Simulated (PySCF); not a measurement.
Si(F)(OH)2(OMe) (CH₅FO₃Si), SMILES O[Si](O)(F)OC. Atoms are numbered in the order given.

```xyz
11

C      2.2435    -0.4713    -0.0431
O      0.9364    -0.7414    -0.5160
Si    -0.3973     0.0493     0.0003
O     -0.6224    -0.2283     1.5974
O     -1.7153    -0.4290    -0.8443
F     -0.1583     1.6375    -0.2320
H      2.3391    -0.7187     1.0285
H      2.9528    -1.0924    -0.6097
H      2.5138     0.5899    -0.1862
H     -1.3941     0.1666     2.0179
H     -1.6749    -0.3564    -1.8046
```
Charge 0, spin multiplicity 1.

The structure is a stationary point at r2SCAN-D4/def2-SVP. This is a generated structure with no PubChem entry under its InChIKey; it may be hypothetical. One conformer was computed; it need not be the lowest.

Two levels are set side by side: PBE/pcSseg-1 (PySCF) and B3LYP/pcSseg-1 (PySCF). GIAO shifts against CFCl3 (¹⁹F), H2O (¹⁷O), TMS (²⁹Si), TMS (¹H), TMS (¹³C) at the same level; non-relativistic, no solvent, atoms listed together averaged. Differences are taken from unrounded values.

```
quantity                  B3LYP     PBE  PBE minus B3LYP
-----------------------  ------  ------  ---------------
δ(¹³C) of C1 (ppm)         56.5    57.4              0.9
δ(¹⁷O) of O2 (ppm)         26.7    34.6              7.9
δ(²⁹Si) of Si3 (ppm)      -81.4   -74.8              6.6
δ(¹⁹F) of F6 (ppm)       -166.4  -180.9            -14.5
δ(¹H) of H10, H11 (ppm)    2.19    2.04            -0.15
```

Rough cost on one machine, each run with all the roots and properties that it gave: B3LYP against PBE within a factor of 2.
